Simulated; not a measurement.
Task: Rn3+, configuration [Hg] 6p3. Calculated with a radial shooting solver on a logarithmic mesh with Libxc functionals: scalar-relativistic Kohn-Sham, PBE, spin-polarised, spherical densities, finite nucleus; open shells are filled with parallel spins first (spin-orbit coupling, left out, can overturn this in heavy ions); Fermi nuclear charge, rms radius 5.6915 fm. Some entries of the table are withheld. Estimate them.

orbital  occ.  eigenvalue (hartree)  r(max) (bohr)
1s up       1             -3622.882       0.009128
1s down     1             -3622.879       0.009128
2s up       1             -660.7358        0.05343
2s down     1             -660.7346        0.05343
2p up       3             -560.7035        0.04490
2p down     3             -560.7013        0.04490
3s up       1             -162.9272         0.1508
3s down     1             -162.9253         0.1508
3p up       3             -134.6253         0.1519
3p down     3             -134.6233         0.1519
3d up       5             -107.4428         0.1239
3d down     5             -107.4409         0.1239
4s up       1             -39.72056         0.3375
4s down     1             -39.71751         0.3375
4p up       3             -30.44929         0.3577
4p down     3             -30.44606         0.3577
4d up       5             -20.24339         0.3622
4d down     5             -20.23976         0.3622
4f up       7              -9.12026         0.3207
4f down     7              -9.11624         0.3207
5s up       1              -8.55506         0.7197
5s down     1              -8.54630         0.7198
5p up       3              -5.84719         0.8004
5p down     3              -5.83830         0.8007
5d up       5              -2.84803         0.9342
5d down     5              -2.82928         0.9333
6s up       1                   (1)          1.625
6s down     1                   (2)          1.606
6p up       3              -1.30972            (3)
6p down     0              -1.21492            (4)

Result: 
(1) 6s up eigenvalue (hartree): -1.90543
(2) 6s down eigenvalue (hartree): -1.82148
(3) 6p up r(max) (bohr): 1.946
(4) 6p down r(max) (bohr): 1.934

Run time: the calculation behind this took 0.32 s on one thread (processor not recorded).
